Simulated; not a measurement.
Born–Oppenheimer molecular dynamics of CH6O2SSi (11 atoms, charge 0, multiplicity 1). It starts at the highest image of a converged band. Of that band: Neighbouring images differ by up to 1.5 eV, so the band resolves the path poorly. A vibrational analysis at the climbing image gives one clearly imaginary mode, 981i cm⁻¹: a first-order saddle point.

Theory: RKS B3LYP-D4/6-31G*.

| Quantity | Value |
| --- | --- |
| ensemble | NVE (velocity Verlet) |
| time step | 0.5 fs |
| steps asked | 200 |
| starting velocities drawn for | 100 K |
| seed | 6465 |

First frame:

```xyz
11
Properties=species:S:1:pos:R:3
Si -0.998 -0.420 -0.069
S 2.165 0.744 0.996
C 0.418 -0.831 -1.011
H 1.341 0.052 -0.234
O -2.365 0.222 -0.687
O -0.853 -0.143 1.520
H 1.790 1.990 0.630
H 0.366 -0.724 -2.094
H 0.928 -1.746 -0.706
H -2.891 0.777 -0.090
H 0.100 0.080 1.744
```

(1) How far do the bonds stretch over the last three quarters of this one trajectory? (Pairs bonded in most of those frames.)

Results:

(1) 
```json
{"bond": "Si1–C3", "mean (Å)": "1.701", "spread (Å)": "0.013", "shortest": "1.68", "longest": "1.73"}
{"bond": "Si1–O5", "mean (Å)": "1.642", "spread (Å)": "0.011", "shortest": "1.63", "longest": "1.66"}
{"bond": "Si1–O6", "mean (Å)": "1.647", "spread (Å)": "0.008", "shortest": "1.63", "longest": "1.66"}
{"bond": "S2–H4", "mean (Å)": "1.380", "spread (Å)": "0.058", "shortest": "1.29", "longest": "1.49"}
{"bond": "S2–H7", "mean (Å)": "1.350", "spread (Å)": "0.006", "shortest": "1.34", "longest": "1.36"}
{"bond": "C3–H8", "mean (Å)": "1.087", "spread (Å)": "0.013", "shortest": "1.07", "longest": "1.11"}
{"bond": "C3–H9", "mean (Å)": "1.085", "spread (Å)": "0.007", "shortest": "1.07", "longest": "1.10"}
{"bond": "O5–H10", "mean (Å)": "0.969", "spread (Å)": "0.014", "shortest": "0.95", "longest": "0.99"}
{"bond": "O6–H11", "mean (Å)": "0.976", "spread (Å)": "0.012", "shortest": "0.96", "longest": "1.00"}
```

Mean temperature of the second half: 182 K. The conserved energy stayed within 0.099 meV per atom of its start (net change -0.016 meV per atom), so the integration is sound. The kinetic energy rose, since the run started high on the potential surface and went downhill. It ends in pieces (CH4O2Si + H2S), so much of that is their flight and rotation, not heat. A run of 0.1 ps of so small a system gives no equilibrium averages. The orbitals stay closed-shell, which can raise the energy where a bond breaks towards radicals; this wasn't checked here.

The run took 8.6 min on 2 threads of Intel(R) Xeon(R) Platinum 8488C (Sapphire Rapids) (shared host), peak memory 0.22 GiB.
